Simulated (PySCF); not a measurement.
One of the candidates below gave these computed data.

All candidates are C4H9FGe.

- Couplings: largest of the computed one-bond spin–spin couplings (means over like bonds): 19F–13C -224.0, 13C–1H +163.3, 13C–1H +148.7 (×2), 13C–1H +137.8 (×3), 13C–1H +135.7 (×2), 13C–13C +33.9 (×2) Hz [B3LYP/pcJ-1 (pcSseg-1 on Ge), spin–dipole term left out for some pairs]
- XPS: C1s 290.0 (×2), C1s 290.2, C1s 292.7, F1s 691.9 eV [ΔSCF SCAN, pcX-2 on the ionised atom, pcseg-1 elsewhere, spin-free X2C]
- 13C NMR: chemical shifts (computed TMS as zero) by class: 105.7 (1 C), 31.5 (2 C), 0.5 (1 C) ppm [GIAO PBE/pcSseg-2]
- NMR, other nuclei: isotropic shieldings of nuclei other than C and H, by class: 337 (1 F), 1289 (1 Ge) ppm [GIAO PBE/pcSseg-2]
- Polarisability: 78.9 au [B3LYP/def2-SVPD]
- Dipole: 1.40 D [B3LYP/def2-SVPD]
- Valence photoelectron: vertical ionisation energy: 9.69 eV [ΔSCF B3LYP/def2-SVPD]
- Triplet: lowest triplet excitation (Tamm–Dancoff): 6.39 eV [TDA B3LYP/def2-SVPD]
- Rotational structure: rotational constants A, B, C: 3.773, 1.925, 1.693 GHz [PBE0-D3(BJ)/def2-SVP]

The electronic properties come from PySCF, for the isolated species, density fitting. Levels stand in brackets. Geometry: PBE0-D3(BJ)/def2-SVP, one conformer, isolated molecule. Relativistic effects, spin–orbit coupling among them, are left out (core-ionisation runs apart) although an element past zinc is present. NMR values are class means; diastereotopic atoms form classes of their own.

Problem. Which candidate is it?
A. `C=[C](C)[Ge@@H]([CH3])[F]`
B. `[CH3][Ge@H]1[CH2][C@@H](F)[CH2]1`
C. `C[C@@H]1[GeH2][CH2][C@@H]1F`
D. `C[C@@H]1[GeH2][CH2][C@H]1F`

Solution. B. It is `[CH3][Ge@H]1[CH2][C@@H](F)[CH2]1`. Numbering: `[CH3:1][Ge@H:2]1[CH2:3][C@@H:4]([F:5])[CH2:6]1`. 4 carbons fall into 3 classes; from least to most shielded: sp3 C–F carbon [C4] (105.7 ppm), ring sp3 carbon bound to germanium [C3/C6] (31.5 ppm, 2 C), chain sp3 carbon bound to germanium [C1] (0.5 ppm). The other shieldings belong to: 337 ppm, alkyl fluorine [F5]; 1289 ppm, germanium bonded to 3 C and H [Ge2]. The couplings run between: -224.0 Hz, alkyl fluorine [F5] and sp3 C–F carbon [C4]; +163.3 Hz, sp3 C–F carbon [C4] and its hydrogen; +148.7 Hz, sp3 carbon bound to germanium [C3] and its hydrogen (with 1 like pair); +137.8 Hz, sp3 carbon bound to germanium [C1] and its hydrogen (with 2 like pairs); +135.7 Hz, sp3 carbon bound to germanium [C3] and its hydrogen (with 1 like pair); +33.9 Hz, sp3 carbon bound to germanium [C3] and sp3 C–F carbon [C4] (with 1 like pair). The core levels belong to: C1s 290.0 eV, sp3 carbon bound to germanium [C3/C6]; C1s 290.2 eV, sp3 carbon bound to germanium [C1]; C1s 292.7 eV, sp3 C–F carbon [C4]; F1s 691.9 eV, alkyl fluorine [F5]. One atom of each topological class was ionised and stands for its class. No core level of Ge was computed. The first electron is taken from the HOMO, whose largest Löwdin shares are 0.17 on the germanium bonded to 3 C and H, 0.16 on the sp3 C–F carbon, 0.15 on an sp3 carbon bound to germanium and 0.14 on an sp3 carbon bound to germanium. By its constants the optimised geometry is an asymmetric top. NMR values of atoms bound to Ge lack the spin–orbit term that these neighbours bring.

The others, at the same levels:
- `C[C@@H]1[GeH2][CH2][C@@H]1F` fails: it has 4 carbon classes against 3; its computed 13C shifts are 107.3 (1 C), 43.7 (1 C), 23.9 (1 C), 14.3 (1 C) ppm, core binding energies are C1s 290.1, C1s 290.2, C1s 290.6, C1s 292.7, F1s 692.0 eV and lowest triplet excitation (Tamm–Dancoff) is 5.83 eV (against 6.39 eV).
- `C[C@@H]1[GeH2][CH2][C@H]1F` fails: it has 4 carbon classes against 3; its computed 13C shifts are 110.5 (1 C), 44.1 (1 C), 24.7 (1 C), 18.5 (1 C) ppm, core binding energies are C1s 290.1, C1s 290.1, C1s 290.8, C1s 292.7, F1s 692.0 eV and lowest triplet excitation (Tamm–Dancoff) is 5.87 eV (against 6.39 eV).
- `C=[C](C)[Ge@@H]([CH3])[F]` fails: it has 4 carbon classes against 3; its computed 13C shifts are 159.7 (1 C), 134.6 (1 C), 24.8 (1 C), 0.1 (1 C) ppm, core binding energies are C1s 290.1, C1s 290.3, C1s 290.5, C1s 291.0, F1s 690.8 eV and lowest triplet excitation (Tamm–Dancoff) is 4.29 eV (against 6.39 eV).

Each candidate is one conformer, not necessarily the lowest. The conformers computed, where there is a choice (atom-mapped SMILES and torsion angles):
- `[CH2:1]=[C:2]([CH3:3])[Ge@@H:4]([CH3:5])[F:6]`: C1–C2–Ge4–C5 -115°

One-bond C–F couplings are unscaled; at this level they come out some 30 % too large in size.

Cost: 14 timed runs behind this (inputs of 15 atoms) took 31 s to 5.1 min of wall time each (median 80 s), on one thread of Arm Neoverse N1 or Arm Neoverse V2. Of these: PBE0-D3(BJ)/def2-SVP geometry optimisation, 62 s; PBE/pcSseg-2 NMR shielding (4 runs), 78 s to 2.8 min each; TDDFT B3LYP/def2-SVPD (4 runs), 2 to 5.1 min each. Each time covers all that its run computed. The hosts were shared, so the times are rough.
